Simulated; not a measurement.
All-electron atom: Rn+ in [Hg] 6p4 6d1 (not the ground configuration).

Method: scalar-relativistic Kohn-Sham, AM05, spin-polarised, spherical densities, point nucleus; open shells are filled with parallel spins first (spin-orbit coupling, left out, can overturn this in heavy ions); computed with a radial shooting solver on a logarithmic mesh with Libxc functionals.

Energy parts (eV):
total: -640666.31
kinetic: 735138.57
electron-nucleus: -1607222.61
Hartree: 242507.17
exchange-correlation: -11089.44

Orbitals (lengths in bohr, moments of r in powers of bohr; r(90%) holds 90 % of the orbital's charge):
orbital  occ.  eigenvalue (eV)  r(90%)
1s up       1        -98594.92  0.0277
1s down     1        -98594.87  0.0277
2s up       1        -17965.56  0.0985
2s down     1        -17965.53  0.0985
2p up       3        -15233.35  0.0948
2p down     3        -15233.30  0.0948
3s up       1        -4415.314   0.240
3s down     1        -4415.279   0.240
3p up       3        -3643.210   0.248
3p down     3        -3643.171   0.248
3d up       5        -2904.630   0.233
3d down     5        -2904.592   0.233
4s up       1        -1061.530   0.511
4s down     1        -1061.475   0.511
4p up       3        -808.8072   0.552
4p down     3        -808.7488   0.552
4d up       5        -531.7539   0.592
4d down     5        -531.6881   0.592
4f up       7        -229.5625   0.639
4f down     7        -229.4905   0.639
5s up       1        -214.3812    1.09
5s down     1        -214.2292    1.09
5p up       3        -140.4189    1.25
5p down     3        -140.2677    1.25
5d up       5         -58.9220    1.59
5d down     5         -58.6312    1.58
6s up       1         -34.0880    2.61
6s down     1         -32.6898    2.58
6p up       3         -18.8501    3.33
6p down     1         -17.1046    3.34
6d up       1          -5.5435    5.91

The highest occupied level is 6d up at -5.543 eV. The density falls to 0.001 e/bohr^3 at r = 4.62 bohr.

The calculation behind this needed 0.61 s of wall time on one thread (processor not recorded).
